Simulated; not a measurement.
Computed with an electronic-structure code on PBE0-D4/def2-TZVP structures; ΔE is electronic, products minus reactants. CCSD(T)/CBS is the MP2 limit (def2-TZVPP, def2-QZVPP) plus CCSD(T) − MP2 in def2-TZVPP, frozen cores. DFT in def2-TZVPP. One conformer a species, not always the lowest.

Reaction (formal exchange of groups at the Al–O bond): `[AlH2][O][SiH2]S` + `C1[SiH2][SiH2]1` → `[AlH2][SiH]1C[SiH2]1` + `O[SiH2]S`

`[AlH2][O][SiH2]S`:

Z-matrix (Å, degrees):
```
Si
O 1 1.620
S 1 2.138 2 113.0
H 1 1.483 2 108.9 3 -121.8
H 1 1.482 2 110.4 3 115.9
Al 2 1.691 1 155.5 3 15.3
H 3 1.344 1 94.6 2 -72.5
H 6 1.577 2 117.1 1 -155.8
H 6 1.579 2 118.4 1 25.8
```

`C1[SiH2][SiH2]1`:

```xyz
9

C     0.967    0.201   -0.028
Si   -0.598    0.360    1.033
Si   -0.460   -0.580   -1.003
H     1.392    1.121   -0.424
H     1.744   -0.468    0.334
H    -1.121    1.733    1.226
H    -0.635   -0.455    2.270
H    -0.403   -2.050   -1.183
H    -0.887    0.138   -2.227
```

`[AlH2][SiH]1C[SiH2]1`:

Cartesian coordinates in Å:
```
Al -0.281 0.141 -1.999
Si -1.006 0.979 0.130
C 0.309 0.687 1.471
Si 0.517 -0.864 0.437
H -1.432 -0.539 -2.851
H 1.104 0.622 -2.603
H -2.174 0.180 0.635
H -0.072 0.559 2.481
H 1.165 1.356 1.437
H 1.868 -1.001 -0.161
H 0.002 -2.119 1.023
```

`O[SiH2]S`:

Z-matrix (Å, degrees):
```
Si
S 1 2.133
O 1 1.642 2 113.5
H 1 1.478 2 111.7 3 117.8
H 1 1.484 2 102.9 3 -122.0
H 2 1.344 1 94.6 3 -65.2
H 3 0.959 1 117.2 2 -51.2
```

| level | ΔE (kcal/mol) | difference from CCSD(T)/CBS |
| --- | --- | --- |
| PBE-D4 | 18.5 | -8.0 |
| BLYP-D4 | 26.4 | -0.1 |
| r2SCAN-D4 | 24.1 | -2.4 |
| r2SCANh-D4 | 24.6 | -1.9 |
| r2SCAN0-D4 | 25.5 | -1.0 |
| BHLYP-D4 | 31.9 | 5.4 |
| B2PLYP | 29.2 | 2.7 |
| PBE-QIDH | 25.2 | -1.3 |
| PBE0 | 21.9 | -4.6 |
| r2SCANh | 24.7 | -1.8 |
| MP2/def2-SVP | 30.7 | 4.2 |
| CCSD/def2-SVP | 31.2 | 4.7 |
| MP2/def2-TZVPP | 27.8 | 1.3 |
| CCSD/def2-TZVPP | 29.0 | 2.5 |
| SCS-MP2/def2-QZVPP | 30.5 | 4.0 |
| CCSD/CBS(def2) | 28.9 | 2.4 |
| CCSD(T)/CBS | 26.5 | 0 |

Largest T1 diagnostic among the species: 0.015.

From r2SCAN to r2SCAN0 (25 % exact exchange), in def2-TZVPP and without D4, ΔE moves by +1.4 kcal/mol. The D4 term adds −0.9 kcal/mol with B3LYP and −0.4 kcal/mol with PBE0; it sums over pairs of atoms, weighted by their polarisabilities, and B3LYP, whose exchange is more repulsive, gets the larger term. In def2-TZVPP, CCSD(T) changes the Hartree–Fock value by −13.0 kcal/mol (the triples alone add −2.5 kcal/mol) and MP2 changes it by −11.8 kcal/mol.

B3LYP here is the variant with VWN-RPA as its local correlation; programs differ in this.

CCSD(T)/CBS has its own doubt, a few kJ/mol and more with outer-core shells, so smaller differences from it don't rank the levels.

Wall-clock times of runs on species here (7 to 11 atoms): CCSD(T)/def2-SVP single point (4 runs), 1.9 to 6.5 s each; PBE-D4/def2-TZVPP single point (4 runs), 2.3 to 7 s each; BHLYP-D4/def2-TZVPP single point (4 runs), 2.6 to 9.5 s each; r2SCANh-D4/def2-TZVPP single point (4 runs), 6.5 to 14 s each; PBE0-D4/def2-TZVP relaxation (4 runs), 18 to 70 s each; PBE0-D4/def2-TZVP vibrational analysis (4 runs), 73 s to 6.6 min each. They ran on 2 threads of various AMD EPYC, Arm Neoverse and Intel Xeon processors. The hosts were shared, and the program was a development build.
